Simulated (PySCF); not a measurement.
# A series of derivatives of C1CN[SiH2]N1

Parent skeleton `[CH2:1]1[CH2:2][NH:3][SiH2:4][NH:5]1`; one hydrogen on atom 4 is replaced by X. Hydrogens on one atom are averaged.

- σ from GIAO-PBE0/pcSseg-1
- structure optimised with PBE0-D3(BJ)/def2-SVP
- run in PySCF
- non-relativistic, averaged over atoms made equivalent by symmetry, fast rotation or ring inversion, in vacuum, one conformer

Scale: TMS for ¹³C and ²⁹Si and ¹H; ¹⁵N vs NH3 (reference shieldings calculated alike).

Parent (X = H): C1/C2 46.9, N3/N5 18.7, Si4 -23.8, H(C1)/H(C2) 3.13, H(Si4) 5.22 ppm. Effects are Δδ = δ(X) − δ(H), positive for deshielding.

**Question.** Order these by the shift of N3/N5, most shielded first.
A. X = NMe2
B. X = CHO
C. X = cPent

**Answer.** B (+7.2 ppm), C (+10.4 ppm), A (+17.7 ppm).

**Question.** Order these by the shift of Si4, most shielded first.
A. X = NMe2
B. X = cPent
C. X = CHO

**Answer.** C (-13.4 ppm), A (-0.8 ppm), B (+25.8 ppm).

Experimental scales use liquid or dissolved standards, which lie at an offset from isolated NH3 (liquid NH3: subtract about 20 ppm).

Cost: 4 timed runs behind this (PBE0/pcSseg-1 NMR shielding; inputs of 13 to 26 atoms) needed 10 s to 2 min of wall time each, on one thread of Arm Neoverse N1 or Intel Xeon at 2.5 GHz (where recorded). Some hosts were shared with other jobs, which can slow a run.
